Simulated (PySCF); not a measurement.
Intended: C$_{4}$H$_{6}$, singlet, geometry from GFN2-xTB, MP2/6-31G run with PySCF.

The PySCF input:
```python
from pyscf import gto, scf, mp

mol = gto.Mole()
mol.atom = '''
    C    -0.00784167    1.11611200    0.31081817
    C     0.00437126   -1.10877415    0.33611934
    C     0.74234133    0.00016550   -0.34377631
    C    -0.73861092   -0.00805308   -0.35162749
    H    -0.01393707    1.17992953    1.39377732
    H    -0.01059335    2.08133280   -0.18052822
    H    -0.00115845   -1.14801157    1.42025042
    H     0.01227604   -2.08489068   -0.13315037
    H     1.50009494   -0.00423893   -1.09685445
    H    -1.48824206   -0.02082279   -1.11269693
'''
mol.basis = '6-31g'
mol.verbose = 4
mol.spin = 1
mol.build()

mf = scf.RHF(mol)
mf.kernel()

pt = mp.MP2(mf)
pt.kernel()
print('E(MP2) = %.10f' % pt.e_tot)
```

The log (banner, timings and long lists left out):

```
Traceback (most recent call last):
  File "input.py", line 19, in <module>
  File "site-packages/pyscf/gto/mole.py", line 2604, in build
  File "site-packages/pyscf/gto/mole.py", line 2392, in nelec
RuntimeError: Electron number 30 and spin 1 are not consistent
Note mol.spin = 2S = Nalpha - Nbeta, not 2S+1
```

Problem. Diagnose this run.

Solution. spin was given the multiplicity 2S+1, but PySCF reads 2S. The program stops before any SCF cycle: `RuntimeError: Electron number 30 and spin 1 are not consistent`. Mend: spin=0.
```diff
 mol.basis = '6-31g'
-mol.spin = 1
 mol.build()
```
The mended run converges to -155.15072 Eh.
